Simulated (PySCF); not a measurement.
Run record for `C=NC1=CCC=CC1`: PBE0/def2-SVPD, full TDDFT, 3 singlets.

Method: TDDFT PBE0/def2-SVPD, vertical, gas phase, core orbitals frozen in the response (PySCF 2.14.0, density-fitted response routines). Geometry: GFN2-xTB. The input is one job of a driver script: a line of settings, then coordinates in Å.

Command:
```bash
OMP_NUM_THREADS=1 python probes_run.py task.json out
```

Input:
```
{"job": {"kind": "uv", "xc": "PBE0", "basis": "def2-SVPD", "nstates": 3, "ntriplets": 5, "tda": false}, "charge": 0, "multiplicity": 1}
C      2.952034     0.214263    -0.104868
N      1.993114     0.199026     0.704695
C      0.668940     0.085951     0.314475
C      0.131830     0.815082    -0.663845
C     -1.324107     0.803307    -1.000405
C     -2.072947    -0.261226    -0.262263
C     -1.544922    -0.986560     0.707069
C     -0.138312    -0.832631     1.188908
H      3.949493     0.359048     0.284743
H      2.853189     0.079279    -1.186135
H      0.751098     1.500231    -1.228312
H     -1.444961     0.657654    -2.080942
H     -1.765307     1.783802    -0.774116
H     -3.099752    -0.411616    -0.566589
H     -2.131656    -1.742899     1.210779
H      0.350522    -1.812162     1.234919
H     -0.135254    -0.438519     2.211978
```

Question: What does the run print?

Answer: 
```
coarse grid: 14248 points
cycle   1  E = -326.1522793056  dE =  1.195e+00  |g| = 3.939e-01  |ddm| = 8.855e+00
cycle   2  E = -326.1281942943  dE =  2.409e-02  |g| = 5.116e-01  |ddm| = 3.126e+00
cycle   3  E = -326.1954205760  dE = -6.723e-02  |g| = 9.802e-02  |ddm| = 1.564e+00
cycle   4  E = -326.1972896560  dE = -1.869e-03  |g| = 4.297e-02  |ddm| = 2.260e-01
cycle   5  E = -326.1976632639  dE = -3.736e-04  |g| = 1.444e-02  |ddm| = 1.308e-01
cycle   6  E = -326.1977125797  dE = -4.932e-05  |g| = 4.736e-03  |ddm| = 4.646e-02
cycle   7  E = -326.1977182716  dE = -5.692e-06  |g| = 1.119e-03  |ddm| = 1.183e-02
final grid: 137800 points
cycle   8  E = -326.2446676880  dE = -4.316e-05  |g| = 7.808e-03  |ddm| = 1.962e-01
cycle   9  E = -326.2446578323  dE =  9.856e-06  |g| = 9.993e-03  |ddm| = 6.095e-02
cycle  10  E = -326.2446835457  dE = -2.571e-05  |g| = 2.297e-03  |ddm| = 3.234e-02
cycle  11  E = -326.2446848000  dE = -1.254e-06  |g| = 3.682e-04  |ddm| = 4.380e-03
cycle  12  E = -326.2446848280  dE = -2.801e-08  |g| = 1.297e-04  |ddm| = 1.648e-03
cycle  13  E = -326.2446848321  dE = -4.056e-09  |g| = 3.702e-05  |ddm| = 4.190e-04
cycle  14  E = -326.2446848324  dE = -3.246e-10  |g| = 1.311e-05  |ddm| = 1.005e-04
converged SCF energy = -326.2446848324

Static polarisability (au): isotropic 88.560, principal 60.739 91.636 113.305

Singlet excitations
state   eV       nm        f      main configurations
  1   4.2080    294.6   0.05063   H->L 0.82, H-2->L 0.09
  2   5.0812    244.0   0.00417   H-1->L 0.74, H->L 0.12, H-2->L 0.12
  3   5.7915    214.1   0.06397   H-2->L 0.71, H-1->L 0.16

Triplet excitations (Tamm-Dancoff, eV): 3.1849 4.1921 4.3692 4.9126 5.2979
```

The SCF starts on a coarse grid where the log names one; the energy can jump when the final grid takes over, and dE then counts from the start density on the new grid. H and L stand for HOMO and LUMO; the number after each pair is its weight.

Question: Give S1 in cm⁻¹ and kJ/mol.

Answer: 4.2080 eV × 8065.54 = 33940 cm⁻¹; × 96.485 = 406.0 kJ/mol.

Question: Give the mean polarisability as a volume in Å³, and the ratio of the largest to the smallest principal value.

Answer: 88.560 au × 0.148185 = 13.12 Å³; 113.305/60.739 = 1.87.

In short: SCF converged in 14 cycles with 232 basis and 823 fitting functions; HOMO -6.40 eV, LUMO -0.90 eV; lowest singlet 4.21 eV; lowest triplet 3.18 eV (Tamm–Dancoff); mean polarisability 88.6 au.

Cost: about 90 s of CPU time on one thread; the machine was shared, so the figure is rough.

Shape of the structure used: `[CH2:1]=[N:2][C:3]1=[CH:4][CH2:5][CH:6]=[CH:7][CH2:8]1`: C1–N2–C3–C4 -47°.

One conformer stands for the species.
